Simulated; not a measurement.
These are the eigenvalues of the occupied orbitals of an atom or ion with whole-number occupations (hartree). Calculated with a radial shooting solver on a logarithmic mesh with Libxc functionals: scalar-relativistic Kohn-Sham, PBE, spin-polarised, spherical densities, finite nucleus; Fermi nuclear charge, rms radius of each element as measured or else 0.836 A^(1/3) + 0.57 fm.

1s up: -6089.611
1s down: -6089.609
2s up: -1207.237
2s down: -1207.232
2p up: -941.0861
2p down: -941.0811
3s up: -318.3935
3s down: -318.3912
3p up: -246.7229
3p down: -246.7205
3d up: -197.9129
3d down: -197.9094
4s up: -87.97851
4s down: -87.97368
4p up: -64.72237
4p down: -64.71772
4d up: -46.12056
4d down: -46.11526
4f up: -28.05934
4f down: -28.05436
5s up: -21.48259
5s down: -21.47135
5p up: -13.88530
5p down: -13.87576
5d up: -7.31639
5d down: -7.30544
6s up: -3.54782
6s down: -3.48774
6p up: -1.69431
6p down: -1.59847
5f up: -1.30783
5f down: -1.27757
7s up: -0.35599
6d up: -0.28872
7s down: -0.27163
7p up: -0.09326

Which element is it, and in what charge state? The configuration may be excited. Open shells, if any, are filled with parallel spins first.

Answer. Z = 106, seaborgium, charge 0: Sg in [Hg] 5f14 6p5 6d4 7s2 7p1. The list shows which subshells hold electrons but not how many an open one holds; the 1s level, -6089.6 hartree, gives Z - s = 110.4 by -(Z - s)^2/2, which with screening and relativity narrows Z to a few neighbours, and the depths of the outer levels then fix element, charge and occupations together.

Timing: the calculation behind this took 0.39 s (wall time) on one thread (processor not recorded).
